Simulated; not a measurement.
Question: Method: Dirac Kohn-Sham, LDA (Slater exchange, Perdew-Wang correlation), spin-unpolarised, spherical densities, point nucleus; open shells fill j = l - 1/2 first; computed with a radial shooting solver on a logarithmic mesh with Libxc functionals. Each species is in its NIST ground configuration. Rank Db2+, Nb2+, Ta2+, V2+ by radius at which the density is 0.001 e/bohr^3 (bohr), largest first.

Answer: Db2+ 4.08, Ta2+ 3.73, Nb2+ 3.64, V2+ 3.15.

Timing: 8 timed runs behind this needed 0.09 to 0.42 s of wall time each (median 0.17 s), on one thread (processor not recorded).
